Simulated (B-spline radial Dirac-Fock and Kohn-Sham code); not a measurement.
Atomic SCF run for Po

ΔSCF core binding energies without Breit or QED terms, calculated with a radial atomic solver. Keys: rel is the Hamiltonian (dirac, or spin-free x2c and nr, where L3 and M5 stand for the whole 2p and 3d shells), method is hf or an exchange,correlation pair (spin-unpolarised, also for the hole states), nuc the nuclear model, radius_factor scales its radius, rmax is the box in bohr, h the logarithmic mesh step, order the B-spline order, points the quadrature points per cell, c_factor scales the speed of light, and damp, ndamp, maxit and tol steer the iteration. The run stops when the commutator error falls below 10·tol·max(1, Z/10), or the numerical noise floor, and the energy has settled to about 1e-8 Ha; the virial ratio is −V/T.

Input (task.json):

```json
{"items": [{"Z": 84, "q": 0, "cfg": [[1, 0, 2], [2, 0, 2], [2, 1, 6], [3, 0, 2], [3, 1, 6], [3, 2, 10], [4, 0, 2], [4, 1, 6], [4, 2, 10], [4, 3, 14], [5, 0, 2], [5, 1, 6], [5, 2, 10], [6, 0, 2], [6, 1, 4]], "A": 209, "rrms": 5.5628, "do": "settings", "holes": ["K", "L3", "M5"],
  "settings": [{"rel": "dirac", "method": "hf", "nuc": "fermi", "radius_factor": 1.0, "rmax": 45.0, "h": 0.3, "order": 8, "points": 10, "c_factor": 0.8, "maxit": 60, "damp": 0.5, "ndamp": 3, "tol": 1e-08}]}]}
```

Command: `python xray2_run.py task.json out`

Ground-state iterations:

```
iter   energy (Ha)        error
   1   -23500.81272119  5.07e+00
   2   -23503.65121207  5.45e-01
   3   -23506.82701628  9.72e-02
   4   -23506.83642594  4.04e-02
   5   -23506.83776332  4.73e-03
   6   -23506.83784340  1.11e-03
   7   -23506.83785319  3.06e-04
   8   -23506.83785450  7.67e-05
   9   -23506.83785466  1.86e-05
  10   -23506.83785467  1.14e-06
  11   -23506.83785467  8.77e-08
```

The ground state converged in 11 iterations, with total energy -23506.83785 Ha, virial ratio 1.73760 and highest orbital energy -7.56 eV. ΔSCF binding energies: K (1s) 102006.0 eV, L3 (2p3/2) 13881.7 eV, M5 (3d5/2) 2640.1 eV.
